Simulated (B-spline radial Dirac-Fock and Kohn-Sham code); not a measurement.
# Magnetic form factor of the 5d shell of Pa¹⁷⁺

System: Pa¹⁷⁺, configuration [Xe] 4f14 5d6.

Method: configuration-average Dirac-Fock orbitals. Computed with an atomic code on a B-spline grid. ⟨j_K⟩ is the integral of the 5d radial density with the spherical Bessel function j_K(4πsr), s = sin θ/λ.

```
s (Å⁻¹)     ⟨j0⟩     ⟨j2⟩    ⟨j4⟩
      0   1.0000   0.0000  0.0000
   0.05   0.9859   0.0056  0.0000
    0.1   0.9445   0.0220  0.0002
   0.15   0.8788   0.0473  0.0008
    0.2   0.7933   0.0793  0.0025
   0.25   0.6936   0.1146  0.0057
    0.3   0.5858   0.1502  0.0109
   0.35   0.4762   0.1828  0.0185
    0.4   0.3703   0.2100  0.0284
   0.45   0.2727   0.2297  0.0405
    0.5   0.1869   0.2409  0.0542
    0.6   0.0580   0.2374  0.0836
    0.7  -0.0131   0.2051  0.1101
    0.8  -0.0369   0.1560  0.1278
    0.9  -0.0300   0.1032  0.1337
      1  -0.0085   0.0566  0.1277
    1.1   0.0153   0.0218  0.1123
    1.2   0.0343   0.0002  0.0912
    1.4   0.0491  -0.0108  0.0465
    1.6   0.0400   0.0007  0.0139
```

Radial moments of the shell: ⟨r²⟩ = 0.7714, ⟨r⁴⟩ = 0.8425, ⟨r⁶⟩ = 1.208 in powers of bohr.
